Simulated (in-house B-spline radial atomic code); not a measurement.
Settings and results of a run for At7+. Method: Dirac-Kohn-Sham RPBE, spherical fractional occupations, Fermi nucleus of rms radius 5.53912 fm. Calculated with an all-electron radial atomic-structure program (B-spline basis).

Command:
```bash
python run_scf.py task.json out
```
Settings (nuclear radius in fm, mass in u):
```
Z                85
configuration    [Xe] 4f14 5d10
hamiltonian      dirac
method           rpbe,pbe
spin_polarised   False
nucleus          fermi
rms_radius       5.53912
atomic_mass      209.98715
speed_of_light   137.035999084
```

Output (hartree, bohr):
```
 radial grid: 66 intervals, B-splines of order 8, outer radius 18.8312 bohr

 iter        energy (Eh)    residual
    1      -22899.592047    1.05e+00
    2      -22906.082347    3.97e-01
    3      -22908.830027    8.90e-02
    4      -22908.945629    2.84e-02
    5      -22908.957185    1.02e-02
    6      -22908.959171    5.61e-04
    7      -22908.959173    3.39e-04
    8      -22908.959176    8.85e-06
    9      -22908.959176    1.07e-06
   10      -22908.959176    1.10e-08

 total energy                    -22908.95918
 kinetic                           27008.9878
 electron-nucleus                 -58006.6250
 Hartree                            8502.2514
 exchange-correlation               -413.5734

 first-order corrections (not in the total)
   Gaunt                            31.5424
   retardation                      -3.3430
   frequency dependence             -0.6676
   self-energy                      24.3072
   Uehling                          -5.4127
   Wichmann-Kroll                    0.2612
   recoil                            0.0352

 orbital      occ     eigenvalue          <r>       <r^2>       <1/r>     <1/r^3>     <1/r^2>       r_max    small
 1s1/2      2.000     -3519.1984    0.0152906 0.000325369     107.152           -     29708.9    0.009301  1.06e-01
 2s1/2      2.000      -640.0584    0.0635917  0.00485547     26.6718           -     4425.91     0.05456  2.46e-02
 2p1/2      2.000      -615.9362    0.0519605  0.00339504     26.6351           -     1401.62     0.03965  2.48e-02
 2p3/2      4.000      -520.4015    0.0612576  0.00457101      20.802       26578     592.934     0.04771  2.15e-02
 3s1/2      2.000      -158.5522     0.165309   0.0314138     9.76745           -     1027.95      0.1536  8.34e-03
 3p1/2      2.000      -147.5571     0.155933   0.0284347     9.68046           -     334.317      0.1428  8.30e-03
 3p3/2      4.000      -126.0201     0.172812   0.0346952     8.14979     6383.67     143.626       0.159  7.36e-03
 3d3/2      4.000      -108.0179     0.149762   0.0263235     8.05099     1123.35     81.4784      0.1231  7.25e-03
 3d5/2      6.000      -103.4883     0.154842    0.028011     7.71896      901.74     73.4597      0.1275  7.00e-03
 4s1/2      2.000       -39.7652     0.363098    0.148957     4.16296           -     271.575       0.344  2.92e-03
 4p1/2      2.000       -34.9266     0.363183    0.150219     4.05444           -     87.0486      0.3409  2.82e-03
 4p3/2      4.000       -29.5472     0.398133    0.180118     3.52673      1604.9     37.7061      0.3732  2.46e-03
 4d3/2      4.000       -21.6794     0.399818      0.1845     3.33567     259.137     20.2244      0.3632  2.26e-03
 4d5/2      6.000       -20.6757     0.410793    0.194544     3.21948     202.979     18.2225      0.3728  2.17e-03
 5s1/2      2.000        -9.9596     0.787894    0.694375     1.77248           -     62.5725      0.7369  8.38e-04
 5p1/2      2.000        -8.2250     0.831479    0.776854      1.6572           -     18.8114      0.7671  7.51e-04
 5p3/2      4.000        -7.1198     0.913303    0.936408     1.46764     326.659     8.24851      0.8408  6.38e-04
 4f5/2      6.000       -10.4244     0.414448    0.203882      2.9078     46.6005     10.3787      0.3254  1.82e-03
 4f7/2      8.000       -10.1853     0.420313    0.209589     2.86374     44.0077     10.0395      0.3297  1.78e-03
 5d3/2      4.000        -4.6140      1.06523     1.28871     1.23167     40.3267     3.63693      0.9429  4.67e-04
 5d5/2      6.000        -4.4604      1.09491     1.36097     1.19259     31.2428     3.28077      0.9689  4.44e-04
```

Time taken, with all properties: 3.4 s on 1 thread of Arm Neoverse N1 (shared host).

For the Dirac Hamiltonian the kinetic term is c α·p + (β - 1)c².
